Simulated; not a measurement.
Q: These are the eigenvalues of the occupied orbitals of an atom or ion with whole-number occupations (eV). Method: scalar-relativistic Kohn-Sham, SCAN, spin-polarised, spherical densities, finite nucleus; meta-GGA in the generalised Kohn-Sham scheme; Fermi nuclear charge, rms radius of each element as measured or else 0.836 A^(1/3) + 0.57 fm; computed with a radial shooting solver on a logarithmic mesh with Libxc functionals.

| orbital | eigenvalue |
|---|---|
| 1s down | -161828.7 |
| 1s up | -161828.7 |
| 2s up | -32013.46 |
| 2s down | -32013.44 |
| 2p up | -25093.59 |
| 2p down | -25093.57 |
| 3s up | -8462.206 |
| 3s down | -8462.203 |
| 3p up | -6590.788 |
| 3p down | -6590.782 |
| 3d up | -5289.757 |
| 3d down | -5289.743 |
| 4s up | -2359.092 |
| 4s down | -2359.066 |
| 4p up | -1750.373 |
| 4p down | -1750.354 |
| 4d up | -1252.186 |
| 4d down | -1252.162 |
| 4f up | -766.3773 |
| 4f down | -766.3537 |
| 5s up | -596.5170 |
| 5s down | -596.4286 |
| 5p up | -399.1680 |
| 5p down | -399.1084 |
| 5d up | -223.6834 |
| 5d down | -223.6417 |
| 6s up | -123.0058 |
| 6s down | -122.6986 |
| 6p up | -76.3985 |
| 6p down | -75.7907 |
| 5f up | -63.5481 |
| 5f down | -63.3908 |
| 6d up | -38.7614 |

Which element is it, and in what charge state? The configuration may be excited. Open shells, if any, are filled with parallel spins first.

A: Z = 105, dubnium, charge +4: Db4+ in [Rn] 5f14 6d1. The list shows which subshells hold electrons but not how many an open one holds; the 1s level, -5947.1 hartree, gives Z - s = 109.1 by -(Z - s)^2/2, which with screening and relativity narrows Z to a few neighbours, and the depths of the outer levels then fix element, charge and occupations together.

The calculation behind this needed 0.41 s of wall time on one thread (processor not recorded).
